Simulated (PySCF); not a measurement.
**Ra⁷⁹⁺: ionisation energy**

Ra⁷⁹⁺ [He] 2s2 2p5 [2p1/2^2 2p3/2^3, M_J = 3/2] → Ra⁸⁰⁺ [He] 2s2 2p4 [2p1/2^2 2p3/2^2, M_J = 2], as a difference of total energies. All numbers are calculated (PySCF 2.14, the two-component X2C-1e Hamiltonian, in an uncontracted even-tempered set (16 s from 73 bohr⁻², ratio 2.4; 13 p from 94 bohr⁻², ratio 2.4; 5 d from 320 bohr⁻², ratio 2.6; 4 f from 480 bohr⁻², ratio 2.6)). Correlated levels: nothing frozen; the 22 highest virtual spinors dropped. "Screened" scales the spin-orbit matrix elements by Boettger's factors to mimic the two-electron term; Breit and QED terms are absent.

```
                    method  ionisation energy (eV)
           GHF (spin-free)                 24183.4
          GMP2 (spin-free)                 24185.2
 GHF (screened spin-orbit)                 23334.4
GMP2 (screened spin-orbit)                 23336.2
```

For this ion Breit and QED terms and the two-electron picture change, all absent here, outweigh the correlation shift from GHF to GMP2.

The spin-free rows relax to the high-spin LS determinant and lack the spin-orbit shift.

The labels give the starting determinants; with spin-orbit coupling the two ends relaxed to ⟨J²⟩ = 3.75, ⟨L²⟩ = 2.06, ⟨S²⟩ = 0.81 and ⟨J²⟩ = 6.00, ⟨L²⟩ = 3.34, ⟨S²⟩ = 1.39.

For comparison: 23300 ± 140 eV (theoretical estimate listed by NIST; NIST Atomic Spectra Database, ionization energies).
